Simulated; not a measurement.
Results of a calculation; reference values are marked as such.
Removal energies from the californium ion Cf13+, [Hg] 5f4 6p1, by Delta-SCF beside the eigenvalue of the level emptied. Code: a radial shooting solver on a logarithmic mesh with Libxc functionals. Model: scalar-relativistic Kohn-Sham, PBEsol, spin-polarised, spherical densities, finite nucleus; Fermi nuclear charge, rms radius of each element as measured or else 0.836 A^(1/3) + 0.57 fm. Open shells are filled with parallel spins first.

| removed from | final configuration | Delta-SCF (eV) | -eigenvalue (eV) |
|---|---|---|---|
| 6p | [Hg] 5f4 | 221.48 | 213.36 |
| 5f | [Hg] 5f3 6p1 | 230.45 | 218.71 |
| 6s | [Xe] 4f14 5d10 5f4 6s1 6p1 | 263.33 | 254.40 |
| 5d | [Xe] 4f14 5d9 5f4 6s2 6p1 | 361.62 | 348.54 |

Timing: 5 timed runs behind this took 0.29 to 0.3 s of wall time each (median 0.29 s), on one thread (processor not recorded).
